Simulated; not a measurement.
A set of 12 reactions (ligand exchange), with CCSD(T)/CBS values in kJ/mol:

```tsv
reaction	ΔE
`B[SiH](B)F` + CH₃OH → `B[SiH](F)OC` + BH₃	-123.5
`C[O][GeH]([OH])[OH]` + `O[SiH3]` → `[OH][GeH]([OH])[O][SiH3]` + CH₃OH	-16.1
`[F][Cd][O][SiH3]` + `O[SiH3]` → `[SiH3][O][Cd][O][SiH3]` + H–F	3.0
`C[B](C)[GeH3]` + `CC(O)=S` → `CC(=S)[O][GeH3]` + `CBC`	-0.8
`[OH][Al]([SH])[SH]` + `O[SiH3]` → `[OH][Al]([SH])[O][SiH3]` + H₂S	-48.7
`C#[C][Zr]([OH])([F])[O]C` + HCl → `C#[C][Zr]([OH])([F])[Cl]` + CH₃OH	-16.4
`BB` + `C[SiH](S)Cl` → `BS[SiH](C)Cl` + BH₃	-93.3
`[SiH3]CB[AsH2]` + H–F → `FBC[SiH3]` + `[AsH3]`	-116.9
`[NH2][Ga]([Br])[Br]` + HCl → `[NH2][Ga]([Cl])[Br]` + HBr	12.4
`[CH3][In]([SH])[Cl]` + H₂S → `[SH][In]([SH])[Cl]` + CH₄	-99.0
`FC1([SiH3])COC1` + `O[Si](O)(F)O[SiH3]` → `O[Si](F)(O[SiH3])O[SiH3]` + `FC1COC1`	-123.2
`[CH3][Sn]([F])([F])[I]` + HCl → `[F][Sn]([F])([Cl])[I]` + CH₄	-74.2
```

Program: an electronic-structure code. Geometries: PBE0-D4/def2-TZVP. ΔE: electronic, gas phase. CCSD(T)/CBS is the MP2 limit (def2-TZVPP, def2-QZVPP) plus CCSD(T) − MP2 in def2-TZVPP, frozen cores. This one scheme is used for every species. Functionals use def2-TZVPP. B3LYP here is the variant with VWN-RPA as its local correlation; programs differ in this. Elements past krypton have def2 core potentials. For As, Br, Cd, Ga, Ge, I, In, Sn, Zr outer-core shells are correlated without core-valence functions, which leaves a few kJ/mol of doubt a bond. Scalar relativity is left out up to krypton. One conformer a species, not always the lowest.

Task: Give the mean, mean absolute and largest difference (level minus CCSD(T)/CBS, kJ/mol) for: PBE-D4, B3LYP-D4, ωB97M-V, B2PLYP, PBE, PBE0, B3LYP, MP2/def2-TZVPP, CCSD(T)/def2-TZVPP, HF/def2-QZVPP, MP2/def2-QZVPP, SCS-MP2/def2-QZVPP, HF/CBS(def2), MP2/CBS(def2). (An estimate is asked.)

Result: Computed: 
```
             level   mean  mean absolute  largest
            PBE-D4    7.1            8.3     28.4
          B3LYP-D4   -1.6            4.4    -14.1
           ωB97M-V   -0.6            3.3    -15.4
            B2PLYP   -2.7            4.7    -17.7
               PBE    7.4           10.1     30.6
              PBE0    4.0            7.4     19.9
             B3LYP   -1.2            7.0    -26.0
    MP2/def2-TZVPP   -2.7            4.5    -11.6
CCSD(T)/def2-TZVPP   -0.8            2.7     -5.6
     HF/def2-QZVPP  -12.8           16.7    -38.2
    MP2/def2-QZVPP   -2.6            3.8    -11.2
SCS-MP2/def2-QZVPP   -4.5            4.7    -13.3
      HF/CBS(def2)  -12.9           16.9    -38.3
     MP2/CBS(def2)   -1.9            4.0    -10.2
```

The largest T1 diagnostic in the set is 0.017, for `C#[C][Zr]([OH])([F])[O]C` (customary mark 0.02).

CCSD(T)/CBS is a level of theory with its own doubt, and the functionals carry their triple-zeta basis error, so these figures describe this set and don't rank the functionals.

Wall times of runs on species here (2 to 14 atoms): PBE-D4/def2-TZVPP single point (38 runs), 0.2 to 15 s each on 2 to 4 threads, plus one NVIDIA H100 GPU for 4 of the runs; CCSD(T)/def2-QZVPP single point (9 runs), 0.75 s to 2.5 min each on 2 threads, plus one NVIDIA H100 GPU for one of the runs; MP2/def2-QZVPP single point (29 runs), 3.2 s to 1.7 min each on 2 to 4 threads, plus one NVIDIA H100 GPU for 6 of the runs; PBE0-D4/def2-TZVP vibrational analysis (34 runs), 1.2 s to 7 min each on 2 to 4 threads, plus one NVIDIA H100 GPU for 3 of the runs. They ran on various AMD EPYC, Arm Neoverse and Intel Xeon processors (where recorded). Some hosts and some GPUs were shared with other jobs. The program was a development build.
